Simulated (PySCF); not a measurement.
C₆ coefficients of unlike pairs at PBEsol

Calculated with PySCF 2.14 from the dipole response of each species, C₆(A,B) = (3/π) ∫ α_A(iu) α_B(iu) du, in atomic units, from isotropic polarisabilities. For ions this is the dispersion term alone; charge-induced terms of lower order in 1/R come first.

```csv
species,configuration,basis,relativity,α (bohr³),C₆ (like pair)
Tc²⁺,[Kr] 4d5 (6S),def2-QZVPPD with the def2 core potential (28 electrons) (7s5p4d4f2g),core potential,9.380,50.96
Li,[He] 2s1 (2S),aug-cc-pCVQZ-DK (9s8p6d4f2g),spin-free X2C,143.8,1151
Si⁺,[Ne] 3s2 3p1 (2P),def2-QZVPPD (10s6p5d2f1g),none,19.16,101.3
Rn,[Rn] (1S),aug-cc-pVTZ-DK3 (9s8p6d3f),spin-free X2C,35.14,430.4
```

Task: Estimate C₆ for Rn with Li.

Result: The integral gives 488.4. The combination rule 2 C_A C_B / (C_A α_B/α_A + C_B α_A/α_B) gives 485.1 and the geometric mean 703.8.

No spin-orbit coupling is included.

The other pairs:

```
     pair     C₆
 Rn, Tc²⁺  143.1
  Si⁺, Li  257.6
 Li, Tc²⁺  138.0
Si⁺, Tc²⁺  66.26
  Rn, Si⁺  206.7
```
